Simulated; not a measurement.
A set of 12 reactions (group exchange), with CCSD(T)/CBS values in kJ/mol:

```csv
reaction,ΔE
`[SiH3][O][Zn][Cl]` + `[SiH3]OCCCl` → `[SiH3][O][Zn][O][SiH3]` + `ClCCCl`,48.6
`[SiH3][Al]([Cl])[Cl]` + `C#N` → `N#[C][Al]([Cl])[Cl]` + SiH₄,-47.2
`C=CBI` + H₂O → `BC=C` + `OI`,234.1
`[BH2][SnH2][OH]` + `CC(O)CF` → `BCC(C)O` + `[OH][SnH2][F]`,-159.3
`C=C(F)[SiH2]Cl` + `BN([SiH3])C=C` → `BN([SiH3])[SiH2]Cl` + `C=CC(=C)F`,-102.8
`O=CF` + `[SiH3]C=S` → `O=CC([SiH3])=S` + H–F,-7.4
`C=[C]([AlH2])[GeH3]` + `[OH][GeH2][OH]` → `[OH][GeH]([OH])[GeH3]` + `C=[CH][AlH2]`,-32.8
`[SiH3]B[CH2][SnH3]` + `C#N` → `N#[C][SnH3]` + `CB[SiH3]`,-3.0
`N[Si]1(O)C[SiH2]1` + `NC(F)(F)S` → `O[Si]1(S)C[SiH2]1` + `NC(N)(F)F`,-54.0
`FC(F)=[CH][AlH2]` + `C=C(F)BO` → `C=[C]([AlH2])BO` + `FC=C(F)F`,83.5
`[NH2][GeH2][CH]=O` + CH₃OH → `[NH2][GeH3]` + `COC=O`,-70.6
`N#C[CH2][AlH2]` + `[CH3][GeH2][CH3]` → `[CH3][GeH]([CH3])[C]#N` + `[CH3][AlH2]`,-41.4
```

Computed with an electronic-structure code on PBE0-D4/def2-TZVP structures; ΔE is electronic, products minus reactants. CCSD(T)/CBS adds triple-zeta CCSD(T) − MP2 to the extrapolated MP2 energy (def2 sets, frozen cores). This one scheme is used for every species. Functionals use def2-TZVPP. B3LYP here is the variant with VWN-RPA as its local correlation; programs differ in this. def2 core potentials past Kr. For Ge, I, Sn outer-core shells are correlated without core-valence functions, which leaves a few kJ/mol of doubt a bond. Scalar relativity is left out up to krypton. Each species was taken in one conformer, which may not be the lowest.

(1) Give the mean, mean absolute and largest difference (level minus CCSD(T)/CBS, kJ/mol) for: PBE-D4, r2SCAN-D4, PBE0-D4, B3LYP-D4, ωB97M-V, B2PLYP, PBE, r2SCAN, SCS-MP2/def2-TZVPP, CCSD/def2-TZVPP, MP2/def2-QZVPP, HF/CBS(def2), MP2/CBS(def2), CCSD/CBS(def2). (Best estimate.)

The largest T1 diagnostic in the set is 0.016, for `O=CC([SiH3])=S` (customary mark 0.02).

CCSD(T)/CBS is a level of theory with its own doubt, and the functionals carry their triple-zeta basis error, so these figures describe this set and don't rank the functionals.

Results:

(1) The program gave:
```csv
level,mean,mean absolute,largest
PBE-D4,3.1,8.1,16.6
r2SCAN-D4,0.9,6.2,16.8
PBE0-D4,2.6,7.2,12.7
B3LYP-D4,-0.5,6.0,-16.1
ωB97M-V,-0.3,5.7,15.3
B2PLYP,-1.5,5.6,14.8
PBE,2.9,10.0,19.8
r2SCAN,0.8,6.7,18.4
SCS-MP2/def2-TZVPP,-2.5,4.5,-12.1
CCSD/def2-TZVPP,-0.5,4.0,-11.4
MP2/def2-QZVPP,-1.2,5.8,15.9
HF/CBS(def2),-3.4,12.6,-41.4
MP2/CBS(def2),-0.9,5.9,16.5
CCSD/CBS(def2),-0.1,1.7,-5.6
```

Wall times of runs on species here (2 to 14 atoms): PBE-D4/def2-TZVPP single point (47 runs), 0.2 to 7.5 s each on 2 to 4 threads, plus one NVIDIA H100 GPU for 2 of the runs; B3LYP-D4/def2-TZVPP single point (47 runs), 0.25 to 11 s each on 2 to 4 threads, plus one NVIDIA H100 GPU for 2 of the runs; MP2/def2-QZVPP single point (35 runs), 5 to 33 s each on 2 to 4 threads, plus one NVIDIA H100 GPU for 2 of the runs; PBE0-D4/def2-TZVP vibrational analysis (38 runs), 0.8 s to 4.2 min each on 2 to 4 threads, plus one NVIDIA H100 GPU for 2 of the runs. They ran on various AMD EPYC, Arm Neoverse and Intel Xeon processors (where recorded). Some hosts and some GPUs were shared with other jobs. The program was a development build.
